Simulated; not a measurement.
Family: hydrosilsesquioxane cages (HSiO1.5)n. All species are isolated molecules in the gas phase. Each species was relaxed from one start; no search for lower structures was made at this level. The (HSiO1.5)20 cage is a dodecahedron in its connectivity only: it relaxed to a puckered, low-symmetry shape, and its dipole belongs to that one conformer (a regular dodecahedral cage would have none).

The dipole moment from two functionals at the same geometries (PBE-D3(BJ)/def2-SVP), both: PBE-D3(BJ)/def2-SVP and PBE0-D3(BJ)/def2-SVP.

| species | PBE-D3(BJ)/def2-SVP (D) |
|---|---|
| (HSiO1.5)6 cage, 3-membered prism | 0.00 |
| (HSiO1.5)10 cage, 5-membered prism | 0.00 |
| (HSiO1.5)12 cage, 6-membered prism | 0.01 |
| (HSiO1.5)20 cage, dodecahedron | 0.11 |

Q: What does PBE0-D3(BJ)/def2-SVP give for each?

A: 
- (HSiO1.5)6 cage, 3-membered prism: 0.00
- (HSiO1.5)10 cage, 5-membered prism: 0.00
- (HSiO1.5)12 cage, 6-membered prism: 0.00
- (HSiO1.5)20 cage, dodecahedron: 0.12
Over these rows, drawn at random from the members with no instability flagged (it was tested for open shells, ions and some series alone), PBE minus PBE0-D3(BJ): mean 0.00 D, from -0.01 D to 0.00 D (differences taken before rounding). The three prisms have essentially no dipole at either level: the 0.01 and 0.00 of (HSiO1.5)12 are 0.006 and 0.004 D, which round to different figures.
